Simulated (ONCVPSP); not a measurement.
# Sn: ONCV pseudisation with PBE, scalar-relativistic reference atom.

* Element: Sn
* Generator: ONCVPSP 4.0.1
* Type: optimised norm-conserving Vanderbilt (ONCV)
* Functional: PBE
* Relativity: scalar-relativistic
* Frozen core: [Kr]
* Valence charge: 14
* Reference configuration: 4d10 5s2 5p2
* Partial waves: 5s: rc 1.85 bohr, ncon 3, nbas 7, qcut 3.9 1/bohr, 2 projectors, debl 1.6 Ha; 5p: rc 2.30 bohr, ncon 3, nbas 8, qcut 4 1/bohr, 2 projectors, debl 2.7 Ha; 4d: rc 0.95 bohr, ncon 3, nbas 7, qcut 10.9 1/bohr, 2 projectors, debl 3.5 Ha
* Local potential: polynomial inside 0.65 bohr (lpopt 5, dvloc0 4 Ha)
* Core correction: polynomial model core, fcfact 0.4

All-electron outer shells of the reference configuration (PBE, scalar-relativistic, ld1.x):

```
shell  level (eV)  outermost node (bohr)  outermost maximum (bohr)
   4s     -133.93                   0.40                      0.74
   4p      -89.70                   0.41                      0.79
   4d      -25.84                   0.39                      0.88
   5s      -10.55                   0.98                      2.01
   5p       -3.69                   1.09                      2.55
```

(1) Does this generation succeed?

Answers

(1) No. ONCVPSP 4.0.1 stopped with "ERROR pspot: first pseudo wave function has node, program will stop": the optimised pseudo-wave of the first projector has a node, so the radial equation cannot be inverted for a potential. It happened in the s channel.

Time and hardware: the ONCVPSP run behind this lasted 0.2 s of wall time on one thread (processor not recorded).
